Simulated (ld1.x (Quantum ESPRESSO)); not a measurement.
## neptunium: ultrasoft pseudisation with PBE, fully relativistic reference atom.

```
Element                 : Np (Z = 93)
Generator               : ld1.x (Quantum ESPRESSO) 7.5
Type                    : ultrasoft
Functional              : PBE
Relativity              : fully relativistic
Frozen core             : [Xe] 4f14 5d10
Valence charge          : 15
Reference configuration : 5f4 6s2 6p6 6d1 7s1 7p1
Partial waves           : 6s (bound): rcut 1.80, rcutus 2.20 bohr; 7s (bound): rcut 1.80, rcutus 2.20 bohr; 6p (bound): rcut 2.30, rcutus 2.70 bohr; 7p (bound): rcut 2.30, rcutus 2.70 bohr; 6d (bound): rcut 3.15, rcutus 3.80 bohr; 6d channel at 2.95 Ry: rcut 3.15, rcutus 3.80 bohr; 5f (bound): rcut 1.55, rcutus 2.00 bohr; 5f channel at -0.05 Ry: rcut 1.55, rcutus 2.00 bohr
Local potential         : all-electron potential smoothed inside 3.45 bohr (lloc = -2)
Core correction         : a·sin(br)/r model core inside 1.95 bohr
Augmentation charge     : built from norm-conserving waves at rcut, not smoothed further
```

Open shells are filled in proportion to 2j + 1 (rel_dist='average').

All-electron outer shells of the reference configuration (PBE, scalar-relativistic, ld1.x):

```csv
shell,level (eV),outermost node (bohr),outermost maximum (bohr)
5p,-218.79,0.40,0.69
5d,-106.09,0.42,0.78
6s,-51.41,0.76,1.32
6p,-25.44,0.87,1.58
5f,-5.70,0.43,1.02
7s,-5.18,1.71,3.38
6d,-3.37,1.05,2.32
7p,-1.80,2.16,4.79
```

Results:

- Configuration tests: test run stopped at test 3 of 7 (negative rho)
- Lowest eigenvalue of the overlap operator: 0.09 (p1/2 channel)

An occupied level of the Bessel-basis test differs from the generator's by 0.40 Ry, so cutoffs and ghosts were not judged. The potential misses its own reference levels by up to 1.2 eV, so it is not fit for use.

Generation and tests took about 5.8 s on one core of a shared server CPU.
